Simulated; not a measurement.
All-electron atom: Rf3+ in [Rn] 5f14 7s1 (the NIST ground configuration). Calculated with a radial shooting solver on a logarithmic mesh with Libxc functionals: scalar-relativistic Kohn-Sham, exchange-only LDA, spin-polarised, spherical densities, point nucleus; open shells are filled with parallel spins first (spin-orbit coupling, left out, can overturn this in heavy ions).

Normalised radial functions P(r) = r R(r), r in bohr:

```
   r/bohr * 6s up, o 5f up (the largest magnitude, 1.12, reaches the edge; | marks zero, & curves that meet)
  0.00167                             o  *
 0.002281                             o   *
 0.003116                             o   *
 0.004223                             o   *
 0.005769                             o  *
 0.007882                             o *
  0.01077                             o*
  0.01459                           * o
  0.01994                         *   o
  0.02724                       *     o
  0.03721                        *    |o
  0.05043                             * o
  0.06889                             |  o  *
  0.09412                             |      o*
   0.1286                             |*         o
   0.1743                    *        |              o
   0.2381                    *        |            o
   0.3252                             |  o  *
   0.4443                o            |              *
    0.607    o                        |*
   0.8227  o     *                    |
    1.124  *      o                   |
    1.535            *    o           |
    2.098                       *o    |
    2.843                           o*|
    3.884                             &
    5.306                             &
    7.249                             &
```

6s up: eigenvalue -104.86 eV, 5 radial nodes at r = 0.0120, 0.0513, 0.133, 0.290, 0.611 bohr, <r> = 1.14 bohr, 90 % of the charge inside 1.61 bohr. 5f up: eigenvalue -44.358 eV, 1 radial node at r = 0.344 bohr, <r> = 0.938 bohr, 90 % of the charge inside 1.47 bohr.

Cost: the calculation behind this needed 0.5 s (wall time) on one thread (processor not recorded).
